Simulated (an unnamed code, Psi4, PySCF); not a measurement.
CH₇Cl₂NSi₂ (SMILES C[SiH2]N[SiH](Cl)Cl), singlet, geometry from GFN2-xTB, atoms displaced at random by about 0.03 Å a coordinate. Base run: PySCF with HF/STO-3G, gradient.

The PySCF input:
```python
from pyscf import gto, scf

mol = gto.M(
    atom='''
Si    0.88888835   -0.44502149    0.28259097
Cl    1.95388984   -1.11614016   -1.24414617
Cl    1.44846244    1.43262995    0.80284344
N    -0.74438558   -0.44998225   -0.12749401
Si   -2.06807325    0.48074164    0.49205241
C    -3.63114191   -0.21248039   -0.33216849
H     1.20169633   -1.23734825    1.48045757
H    -0.96809674   -1.12936607   -0.83712502
H    -1.97059005    0.39308532    1.96502016
H    -1.83160171    1.92736645   -0.02568994
H    -4.46209383    0.33960543    0.02748669
H    -3.77387583   -1.29613141    0.01078930
H    -3.58089367   -0.14941306   -1.38040867
''',
    basis='sto-3g',
    verbose=3,
)

mf = scf.RHF(mol)
mf.kernel()
g = mf.nuc_grad_method()
grad = g.kernel()
```

Programs used: unnamed code, Psi4, PySCF; a row that names a program was run with it.

The coordinate followed is x of atom 11.

The base run was repeated with changes; each row names its change, and settings that it needs were set with it.

| change | dE/dx (Eh/bohr) | net force (Eh/bohr) |
|---|---|---|
| base | 0.020731 | 0.000000 |
| density fitting = on; auxbasis_response = off | 0.020761 | 0.000890 |
| density fitting = on | 0.020734 | 0.000000 |
| finite difference step (bohr) = 1e-5; conv_tol = 1e-11 | 0.020731 | - |
| finite difference step (bohr) = 0.01; conv_tol = 1e-11 | 0.020739 | - |
| finite difference step (bohr) = 1e-3; conv_tol = 1e-11 | 0.020731 | - |
| code = psi4 | 0.020734 | 0.000000 |
| finite difference step (bohr) = 0.2; conv_tol = 1e-11 | [?] | - |
| code = unnamed | 0.020731 | 0.000000 |
| conv_tol = 1e-4 | 0.020742 | 0.000000 |
| conv_tol = 1e-6 | 0.020729 | 0.000000 |
| conv_tol = 1e-11 | 0.020731 | 0.000000 |

Task: What belongs in the gaps?

Result: 
- finite difference step (bohr) = 0.2; conv_tol = 1e-11, dE/dx (Eh/bohr): 0.023903

The net force is zero for an exact gradient.
